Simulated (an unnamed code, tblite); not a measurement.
Cost and result up the ladder for C₁₀H₁₆, a cluster cut from cubic diamond (26 atoms). Charge 0, multiplicity 1. Geometry: PBE-D4/def2-SVP.

Cartesian coordinates in Å:
```
C -1.066 -1.065 0.341
C -0.266 1.278 0.826
C -0.071 0.337 -1.506
C 1.403 -0.549 0.339
C -1.135 -0.727 -1.162
C -0.337 1.610 -0.678
C -1.329 0.212 1.164
C 0.337 -1.610 0.678
C 1.135 0.727 1.163
C 1.329 -0.212 -1.164
H -1.833 -1.831 0.586
H -0.458 2.197 1.421
H -0.123 0.579 -2.589
H 2.413 -0.944 0.583
H -2.148 -0.351 -1.423
H -0.966 -1.644 -1.768
H -1.336 2.028 -0.930
H 0.411 2.393 -0.931
H -2.346 0.605 0.945
H -1.302 -0.022 2.251
H 0.393 -1.877 1.756
H 0.531 -2.543 0.105
H 1.205 0.501 2.249
H 1.909 1.493 0.942
H 1.541 -1.120 -1.770
H 2.107 0.538 -1.426
```

The unnamed code on 2 threads of AMD EPYC 7R13 on a shared host and a share (18 GiB) of an NVIDIA H100 80GB HBM3; xTB runs through tblite on one thread. Times are rough, summed over both states, and most runs start from the orbitals of an earlier one. PBE0-D4/def2-TZVP serves as the yardstick here, not as an exact answer. The other state is a doublet.

The xTB rows come from tblite. Single mean-field runs in def2-TZVP are fitted with def2-universal-jkfit. HOMO above LUMO, or a gap near zero within one spin, warns that the state may not be the lowest or that an electron is smeared out.

Raw xTB energies of ions are shifted by several eV.

```
                         level  functions  vertical IE (eV)  difference from PBE0-D4/def2-TZVP (eV)                                     remarks
             PBE0-D4/def2-TZVP        406              9.49                                    0.00                                           –
PBE-D4/def2-TZVP (with forces)        406              9.00                                   -0.49  gap within one spin near zero (+1 doublet)
                      GFN1-xTB         72             14.35                                    4.85                                           –
                      GFN2-xTB         56             13.11                                    3.62                                           –
```

**Question.** Estimate how long each takes.

**Answer.** PBE-D4/def2-TZVP (with forces) 18 s; PBE0-D4/def2-TZVP 21 s. On shared hardware such times vary by a factor of up to 3.
